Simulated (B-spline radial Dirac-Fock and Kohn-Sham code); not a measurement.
## Db⁺: photoemission with 60 eV photons

System: the Db⁺ ion in the configuration [Rn] 5f14 6d2 7s2 (predicted ground configuration).

Input of the calculation (task.json; shells as n, l, electrons):

```json
{"items": [{
  "Z": 105,
  "q": 1,
  "cfg": [[1, 0, 2], [2, 0, 2], [2, 1, 6], [3, 0, 2], [3, 1, 6], [3, 2, 10], [4, 0, 2], [4, 1, 6], [4, 2, 10], [4, 3, 14], [5, 0, 2], [5, 1, 6], [5, 2, 10], [5, 3, 14], [6, 0, 2], [6, 1, 6], [6, 2, 2], [7, 0, 2]],
  "A": 268,
  "rrms": 5.9599,
  "do": ["binding", "quiet", "photo", "scan"],
  "hv": [52.1, 58.4, 60, 156.0, 200, 400, 2140.0, 2860.0, 2984.4, 3030.0, 6020.0, 9251.7, 30600.0, 100000, 150000, 200000]
}]}
```

Command: `python xray_run.py task.json out`

Calculated with a radial finite-basis atomic code, using the independent-particle Dirac-Slater model, thresholds from Dirac-Fock. The asymmetry parameter β is from the dipole term alone. Kinetic energies are from the vacuum level. Open shells are spread statistically over j, without multiplet splitting.

The last column is dσ/dΩ = σ/(4π) · [1 + β P₂(cos θ)] at θ = 0° from the polarisation vector of linearly polarised light.

| subshell | electrons | binding (eV) | kinetic (eV) | σ (kb) | β | dσ/dΩ (kb/sr) |
| --- | --- | --- | --- | --- | --- | --- |
| 5f5/2 | 6 | 39.62 | 20.38 | 2140 | 1.27 | 387 |
| 5f7/2 | 8 | 36.38 | 23.62 | ? | ? | ? |
| 6p3/2 | 4 | 46.69 | 13.31 | 2240 | 1.93 | 522 |
| 6d3/2 | 0.8 | 14.68 | 45.32 | 389 | 1.02 | 62.5 |
| 6d5/2 | 1.2 | 13.74 | 46.26 | 449 | 1.43 | 86.8 |
| 7s | 2 | 14.96 | 45.04 | 72.8 | -0.72 | 1.63 |

Task: What are σ and β for 5f7/2?

Result: σ = 4030 kb, the largest of all subshells and 43 % of the total, and β = 0.93, which gives dσ/dΩ = 618 kb/sr.

At such low photon energies correlation between channels can change these cross sections by tens of per cent.
